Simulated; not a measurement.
Program: an electronic-structure code.

input.yaml

```yaml
crystal:
  lattice:
    - [7.67918, 0.0, 0.0]
    - [0.0, 7.67918, 0.0]
    - [0.0, 0.0, 17.2555]
  atoms:
    - { symbol: H, position: [0.409392, 0.0, 0.0579525] }
    - { symbol: H, position: [0.090608, 0.0, 0.0579525] }
    - { symbol: H, position: [0.909392, 0.0, 0.0579525] }
    - { symbol: H, position: [0.590608, 0.0, 0.0579525] }
    - { symbol: H, position: [0.409392, 0.5, 0.0579525] }
    - { symbol: H, position: [0.090608, 0.5, 0.0579525] }
    - { symbol: H, position: [0.909392, 0.5, 0.0579525] }
    - { symbol: H, position: [0.590608, 0.5, 0.0579525] }
    - { symbol: Si, position: [0.25, 0.0, 0.1081105] }
    - { symbol: Si, position: [0.75, 0.0, 0.1081105] }
    - { symbol: Si, position: [0.25, 0.5, 0.1081105] }
    - { symbol: Si, position: [0.75, 0.5, 0.1081105] }
    - { symbol: Si, position: [0.24988207, 0.25019376, 0.18460453] }
    - { symbol: Si, position: [0.74991509, 0.25011575, 0.18271617] }
    - { symbol: Si, position: [0.2499934, 0.75034911, 0.19055873] }
    - { symbol: Si, position: [0.74994041, 0.7490487, 0.18796562] }
    - { symbol: Si, position: [-0.0021592, 0.24488086, 0.26066393] }
    - { symbol: Si, position: [0.50195411, 0.24475473, 0.26055126] }
    - { symbol: Si, position: [-0.00414593, 0.75359094, 0.27079363] }
    - { symbol: Si, position: [0.50412123, 0.75350971, 0.27079494] }
    - { symbol: Si, position: [-0.02043391, 0.00952504, 0.34807582] }
    - { symbol: Si, position: [0.52002728, 0.00950483, 0.34808155] }
    - { symbol: Si, position: [-0.00515145, 0.49278738, 0.34529097] }
    - { symbol: Si, position: [0.5053811, 0.49242275, 0.34506571] }
    - { symbol: Si, position: [0.24977885, 0.08381945, 0.39971102] }
    - { symbol: Si, position: [0.74973719, 0.06505129, 0.43829624] }
    - { symbol: Si, position: [0.25009296, 0.37786208, 0.39494393] }
    - { symbol: Si, position: [0.75018126, 0.35051742, 0.39071528] }
    - { symbol: O, position: [0.24982198, 0.24101325, 0.4735151] }
magnetization:
  spin_polarized: true
basis:
  ecutwfc: 420.0
kpoints:
  mp_grid: { grid: [2, 2, 1] }
hamiltonian:
  xc: pbe
  pseudopotentials: { kind: paw, paw: { folder: soft_1 } }
scf:
  occupations: { method: fermi_dirac, width: 0.05 }
  lower_state_search: "off"
  max_iter: 3
neb:
  images: 5
  f_tol: 0.05
  initial_path: idpp
  max_iterations: 8
  optimiser: lbfgs
  constraints: [{ sites: [0, 1, 2, 3, 4, 5, 6, 7, 8, 9, 10, 11] }]
  final_atoms:
    - { symbol: H, position: [0.40939201, 0.0, 0.05795254] }
    - { symbol: H, position: [0.09060797, 0.0, 0.05795254] }
    - { symbol: H, position: [0.90939198, 0.0, 0.05795254] }
    - { symbol: H, position: [0.59060795, 0.0, 0.05795254] }
    - { symbol: H, position: [0.40939201, 0.49999998, 0.05795254] }
    - { symbol: H, position: [0.09060797, 0.49999998, 0.05795254] }
    - { symbol: H, position: [0.90939198, 0.49999998, 0.05795254] }
    - { symbol: H, position: [0.59060795, 0.49999998, 0.05795254] }
    - { symbol: Si, position: [0.24999999, 0.0, 0.10811046] }
    - { symbol: Si, position: [0.74999997, 0.0, 0.10811046] }
    - { symbol: Si, position: [0.24999999, 0.49999998, 0.10811046] }
    - { symbol: Si, position: [0.74999997, 0.49999998, 0.10811046] }
    - { symbol: Si, position: [0.24991703, 0.24996845, 0.18277614] }
    - { symbol: Si, position: [0.75004574, 0.25021576, 0.18471619] }
    - { symbol: Si, position: [0.24995807, 0.74909105, 0.18805077] }
    - { symbol: Si, position: [0.74995958, 0.75042273, 0.19062726] }
    - { symbol: Si, position: [0.00212343, 0.24485208, 0.26081914] }
    - { symbol: Si, position: [0.49782127, 0.2446249, 0.26063538] }
    - { symbol: Si, position: [0.00406904, 0.75336818, 0.27092418] }
    - { symbol: Si, position: [0.49581868, 0.75324914, 0.27089242] }
    - { symbol: Si, position: [0.02042195, 0.00943133, 0.34809892] }
    - { symbol: Si, position: [0.47970279, 0.00936616, 0.34799838] }
    - { symbol: Si, position: [0.00492628, 0.49275469, 0.34550261] }
    - { symbol: Si, position: [0.49442092, 0.49231943, 0.34520314] }
    - { symbol: Si, position: [0.25015623, 0.06496538, 0.43823612] }
    - { symbol: Si, position: [0.75000833, 0.08304172, 0.39986465] }
    - { symbol: Si, position: [0.24961595, 0.35021001, 0.39056179] }
    - { symbol: Si, position: [0.74963113, 0.37696093, 0.39488539] }
    - { symbol: O, position: [0.74996419, 0.24022252, 0.47352187] }
  order_check: false
```

Command:

```bash
$ dft run input.yaml --threads 2 --pin off --max-ram 5120MiB --backend cpu --events-out ev --progress --plain --runs-dir out
```

Q: What does the program answer?

A: The calculation stopped without meeting its thresholds.

```
[...]
Error: did not converge after 3 iterations: dr2 = 1.20e0 (threshold 1.00e-7), under the density mixer `msr1`, which `scf.mixing.algorithm: auto` chose by the deck's other keys (type `scf.mixing.algorithm: msr1` to keep it); raise `scf.max_iter`, which need not help a stalled SCF, or adjust the mixing (`scf.mixing`) or, under a smearing, its width (`scf.occupations.width`, in either direction: another width is another result); this run sums exchange and correlation on more points than the dense …
```

Time and hardware: the run behind this (29 atoms in its input, 3 SCF iterations) lasted 10 s of wall time on 2 threads of Arm Neoverse V1, with a peak memory of 1.4 GiB. The host was shared, and the program was a development build.
